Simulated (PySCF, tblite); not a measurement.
Isomers of C6H9OS (doublet state), one GFN2-xTB conformer each. Single-point energies are computed at B3LYP/pcH-1 (PySCF, gas phase, no added dispersion term), electronic only. GFN2-xTB treats the open shell by occupation alone, and not every SCF solution was tested for stability.

```json
{"SMILES": "O=[S@@]1[CH]C[C@H]2C[C@@H]1C2", "GFN2-xTB relative energy (kcal/mol)": "8.5"}
{"SMILES": "[H]/[C]=C\\O[C@@H]1CCCS1", "GFN2-xTB relative energy (kcal/mol)": "22.0"}
{"SMILES": "O=[S@@]1C[CH][C@H]2C[C@@H]1C2", "GFN2-xTB relative energy (kcal/mol)": "5.7"}
{"SMILES": "C=CO[C@@H]1CC[CH]S1", "GFN2-xTB relative energy (kcal/mol)": "0.0"}
```

Conformers: `[H]/[C:1]=[CH:2]\[O:3][C@@H:4]1[CH2:5][CH2:6][CH2:7][S:8]1` (doublet state) with C1–C2–O3–C4 -6°, C2–O3–C4–C5 178°, O3–C4–C5–C6 -78°, C4–C5–C6–C7 -51°, C5–C6–C7–S8 36°, C6–C7–S8–C4 -10°; `[CH2:1]=[CH:2][O:3][C@@H:4]1[CH2:5][CH2:6][CH:7][S:8]1` (doublet state) with C1–C2–O3–C4 -4°, C2–O3–C4–C5 -172°, O3–C4–C5–C6 -81°, C4–C5–C6–C7 -42°, C5–C6–C7–S8 28°, C6–C7–S8–C4 -5°.

What does B3LYP/pcH-1 give for the same structures?

| SMILES | B3LYP/pcH-1 E (Eh) | B3LYP/pcH-1 (kcal/mol) | GFN2-xTB (kcal/mol) | point group |
| --- | --- | --- | --- | --- |
| C=CO[C@@H]1CC[CH]S1 | -707.41617 | 0.0 | 0.0 | C1 |
| [H]/[C]=C\O[C@@H]1CCCS1 | -707.38057 | 22.3 | 22.0 | C1 |
| O=[S@@]1C[CH][C@H]2C[C@@H]1C2 | -707.35620 | 37.6 | 5.7 | C1 |
| O=[S@@]1[CH]C[C@H]2C[C@@H]1C2 | -707.35177 | 40.4 | 8.5 | C1 |

Both levels put the same isomer lowest; measured from each level's own lowest isomer, the values differ by up to 31.9 kcal/mol (O=[S@@]1C[CH][C@H]2C[C@@H]1C2: 5.7 against 37.6). As drawn, the highest has a four-membered ring, which the lowest lacks. Neighbours under 5.0 kcal/mol apart (O=[S@@]1C[CH][C@H]2C[C@@H]1C2 and O=[S@@]1[CH]C[C@H]2C[C@@H]1C2) can change places with a better method, another conformer or zero-point energy.

What happens when harmonic zero-point energies from GFN2-xTB frequencies are added?

```
                       SMILES  ZPE (kcal/mol)  electronic (kcal/mol)  with ZPE (kcal/mol)
          C=CO[C@@H]1CC[CH]S1            83.9                    0.0                  0.0
      [H]/[C]=C\O[C@@H]1CCCS1            83.8                   22.3                 22.2
O=[S@@]1C[CH][C@H]2C[C@@H]1C2            85.1                   37.6                 38.8
O=[S@@]1[CH]C[C@H]2C[C@@H]1C2            85.2                   40.4                 41.7
```

The zero-point energies span 1.4 kcal/mol. The order is unchanged.

Wall times with 17 atoms in the input: PySCF (4 runs), 1.7 to 2.9 min each. They ran on one thread of Arm Neoverse N1 or Arm Neoverse V2. The hosts were shared with other jobs, which can slow a run.
